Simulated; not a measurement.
`CC(C)B(F)F` + NH₃ → `NB(F)F` + `CCC`  (ligand exchange at a B–C bond)

Program: an electronic-structure code. Geometries: PBE0-D4/def2-TZVP. ΔE: electronic, gas phase. CCSD(T)/CBS adds triple-zeta CCSD(T) − MP2 to the extrapolated MP2 energy (def2 sets, frozen cores). This one scheme is used for every species. DFT in def2-TZVPP. HSE06 is defined as in plane-wave codes. One conformer a species, not always the lowest.

`CC(C)B(F)F`:

Cartesian coordinates in Å:
```
C -1.259 0.083 0.664
C 0.140 -0.287 0.178
C 1.080 0.917 0.160
B 0.128 -1.071 -1.177
F 1.172 -1.085 -1.990
F -0.910 -1.793 -1.565
H -1.724 0.817 0.000
H -1.218 0.526 1.663
H -1.919 -0.786 0.707
H 0.555 -1.019 0.892
H 1.150 1.368 1.153
H 0.716 1.688 -0.525
H 2.087 0.641 -0.159
```

NH₃:

Z-matrix (Å, degrees):
```
N
H 1 1.013
H 1 1.013 2 107.1
H 1 1.013 2 107.1 3 -114.5
```

`NB(F)F`:

Cartesian coordinates in Å:
```
N 0.271 -0.114 -0.686
B -0.235 0.099 0.593
F -0.493 1.325 1.037
F -0.476 -0.918 1.416
H 0.472 -1.031 -1.039
H 0.460 0.639 -1.321
```

`CCC`:

Z-matrix (Å, degrees):
```
C
C 1 1.519
H 1 1.094 2 111.1
H 1 1.094 2 111.1 3 119.5
H 1 1.093 2 111.7 3 -120.3
C 2 1.519 1 112.7 3 -59.7
H 2 1.095 1 109.5 3 178.2
H 2 1.095 1 109.5 3 62.4
H 6 1.094 2 111.0 1 59.7
H 6 1.093 2 111.7 1 -180.0
H 6 1.094 2 111.1 1 -59.7
```

```json
{"level": "r2SCANh-D4", "ΔE (kJ/mol)": "-113.8", "difference from CCSD(T)/CBS": "-6.1"}
{"level": "HSE06-D4", "ΔE (kJ/mol)": "-111.9", "difference from CCSD(T)/CBS": "-4.2"}
{"level": "B2PLYP", "ΔE (kJ/mol)": "-116.8", "difference from CCSD(T)/CBS": "-9.1"}
{"level": "PBE-QIDH", "ΔE (kJ/mol)": "-113.8", "difference from CCSD(T)/CBS": "-6.1"}
{"level": "HSE06", "ΔE (kJ/mol)": "-115.0", "difference from CCSD(T)/CBS": "-7.3"}
{"level": "RPA@PBE/def2-TZVPP", "ΔE (kJ/mol)": "-105.1", "difference from CCSD(T)/CBS": "2.6"}
{"level": "HF/def2-SVP", "ΔE (kJ/mol)": "-133.9", "difference from CCSD(T)/CBS": "-26.2"}
{"level": "SCS-MP2/def2-TZVPP", "ΔE (kJ/mol)": "-112.5", "difference from CCSD(T)/CBS": "-4.8"}
{"level": "CCSD/def2-TZVPP", "ΔE (kJ/mol)": "-111.7", "difference from CCSD(T)/CBS": "-4.0"}
{"level": "MP2/CBS(def2)", "ΔE (kJ/mol)": "-108.9", "difference from CCSD(T)/CBS": "-1.2"}
{"level": "CCSD(T)/CBS", "ΔE (kJ/mol)": "-107.7", "difference from CCSD(T)/CBS": "0"}
```

Largest T1 diagnostic among the species: 0.011.

The D4 term adds +5.6 kJ/mol with B3LYP and +3.3 kJ/mol with PBE0; it sums over pairs of atoms, weighted by their polarisabilities, and B3LYP, whose exchange is more repulsive, gets the larger term. From BLYP to BHLYP (50 % exact exchange), in def2-TZVPP and without D4, ΔE moves by −4.6 kJ/mol. In def2-TZVPP, CCSD(T) changes the Hartree–Fock value by +18.9 kJ/mol (the triples alone add +2.8 kJ/mol) and MP2 changes it by +17.7 kJ/mol.

B3LYP here is the variant with VWN-RPA as its local correlation; programs differ in this.

CCSD(T)/CBS has its own doubt, a few kJ/mol and more with outer-core shells, so smaller differences from it don't rank the levels.

Wall times of runs on species here (4 to 13 atoms): CCSD(T)/def2-SVP single point (4 runs), 0.51 to 9 s each on 2 to 4 threads; PBE0-D4/def2-TZVPP single point (4 runs), 0.46 to 2.6 s each on 2 to 4 threads; HSE06-D4/def2-TZVPP single point, 2.9 s on 2 threads; PBE0-D4/def2-TZVP relaxation (4 runs), 2.4 s to 2 min each on 2 to 4 threads; CCSD(T)/def2-TZVPP single point (4 runs), 1.6 s to 4.8 min each on 2 to 4 threads; PBE0-D4/def2-TZVP vibrational analysis (4 runs), 7.5 s to 2.8 min each on 2 to 4 threads. They ran on AMD EPYC 7R13 or Arm Neoverse V2 (where recorded). Some hosts were shared, so the times are rough. The program was a development build.
